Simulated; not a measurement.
`C[Si](O)(F)F` + H–F → `C[Si](F)(F)F` + H₂O at 298.15 K and 1 bar (ligand exchange at the Si–O bond).

Isolated molecules relaxed with PBE0-D4/def2-TZVP; ΔE leaves out vibrations. CBS: MP2 limit from def2 TZ/QZ plus the TZ coupled-cluster correction, frozen cores. This one scheme is used for every species. Each species was taken in one conformer, which may not be the lowest.

```
       species  CCSD(T)/CBS energy (Eh)  H − E (kJ/mol)  S (J/(mol·K))
`C[Si](O)(F)F`               -604.51944           171.1          334.4
           H–F               -100.39570            33.5          173.6
`C[Si](F)(F)F`               -628.55041           140.1          315.1
           H₂O                -76.37941            66.4          188.7
```

H − E and S are ideal-gas, rigid-rotor, harmonic terms from PBE0-D4/def2-TZVP, for one conformer and one mirror image of each species. 1 Eh = 2625.50 kJ/mol, R = 8.31446 J/(mol·K).

By hand: ΔE, ΔH, ΔS and ΔG.

ΔE = (-628.55041) + (-76.37941) − (-604.51944) − (-100.39570) = -0.01468 Eh = -38.5 kJ/mol. Δ(H − E) = 140.1 + 66.4 − 171.1 − 33.5 = 1.9, so ΔH = -36.6 kJ/mol. ΔS = 315.1 + 188.7 − 334.4 − 173.6 = -4.2 J/(mol·K). ΔG = -36.6 − 298.15 × (-4.2)/1000 = -35.3 kJ/mol.

By hand: the equilibrium constant, and the temperature at which ΔG would vanish if ΔH and ΔS stayed fixed.

log₁₀ K = −ΔG/(RT ln 10) = 6.2. ΔG = 0 at ΔH/ΔS = 8714 K, far beyond where these terms or the molecules hold.

The number of gas molecules stays the same, so ΔS is small and ΔH decides. A doubt of 5 kJ/mol in ΔE shifts log₁₀ K by 0.9 here. Other conformers and mirror images would add mixing entropy, several J/(mol·K) or more a flexible species. These are equilibria of isolated gas molecules and say nothing of rates. Largest T1 diagnostic: 0.011 (customary marks: 0.02 for closed shells, 0.045 for open ones).

Wall times of runs on species here (2 to 9 atoms): PBE0-D4/def2-TZVP relaxation (4 runs), 0.76 to 17 s each; PBE0-D4/def2-TZVP vibrational analysis (4 runs), 0.8 to 72 s each. They ran on 2 to 4 threads of AMD EPYC 7B13 (where recorded). Some hosts were shared, and the program was a development build.
